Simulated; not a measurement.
Reactions of CH4AlBrO2 (`C[O][Al]([OH])[Br]`).

Isolated molecules relaxed with PBE0-D4/def2-TZVP; ΔE leaves out vibrations. CBS: MP2 limit from def2 TZ/QZ plus the TZ coupled-cluster correction, frozen cores. This one scheme is used for every species. For Br, Sc outer-core shells are correlated without core-valence functions, which leaves a few kJ/mol of doubt a bond. Scalar relativity is left out up to krypton. One conformer a species, not always the lowest. Close contacts that the SMILES don't draw, and that count in the energies: H···Sc 2.60 Å in `C[N](C)[Sc]1234([N](C)C)[C@@H]5[C@H]1[C@H]2[C@@]3(C)[C@@H]54`.

Task: Order these by ΔE at CCSD(T)/CBS, lowest first. (Best estimate.)
A. `C[O][Al]([OH])[Br]` + HCl → `[OH][Al]([Cl])[Br]` + CH₃OH
B. `C[O][Al]([OH])[Br]` + H–F → `C[O][Al]([OH])[F]` + HBr
C. `C[O][Al]([OH])[Br]` + H₂S → `C[O][Al]([SH])[Br]` + H₂O
D. `C[O][Al]([OH])[Br]` + `C[N](C)[Sc]1234([N](C)C)[C@H]5[C@@H]1[C@@H]2[C@@H]3[C@H]54` → `C[N](C)[Sc]1234([N](C)C)[C@@H]5[C@H]1[C@H]2[C@@]3(C)[C@@H]54` + `[OH][Al]([OH])[Br]`
E. `C[O][Al]([OH])[Br]` + H₂S → `C[O][Al]([OH])[SH]` + HBr
F. `C[O][Al]([OH])[Br]` + H₂O → `C[O][Al]([OH])[OH]` + HBr
G. `C[O][Al]([OH])[Br]` + NH₃ → `[NH2][Al]([OH])[Br]` + CH₃OH
H. `C[O][Al]([OH])[Br]` + `O[SiH2][SiH2]Cl` → `[OH][Al]([OH])[Br]` + `CO[SiH2][SiH2]Cl`

Result: D (-71.2 kJ/mol), A (-26.5 kJ/mol), B (-16.2 kJ/mol), H (-5.6 kJ/mol), C (+16.8 kJ/mol), F (+31.1 kJ/mol), G (+44.0 kJ/mol), E (+55.0 kJ/mol).

Largest T1 diagnostic: 0.014, for `C[N](C)[Sc]1234([N](C)C)[C@H]5[C@@H]1[C@@H]2[C@@H]3[C@H]54`.

Wall times of runs on species here (2 to 32 atoms): PBE0-D4/def2-TZVP relaxation (19 runs), 0.6 s to 2.3 min each on 2 to 11 threads, plus one NVIDIA H100 GPU for 2 of the runs; PBE0-D4/def2-TZVP vibrational analysis (17 runs), 0.8 s to 4 min each on 2 to 4 threads. They ran on various AMD EPYC, Arm Neoverse and Intel Xeon processors (where recorded). Some hosts were shared with other jobs. The program was a development build.
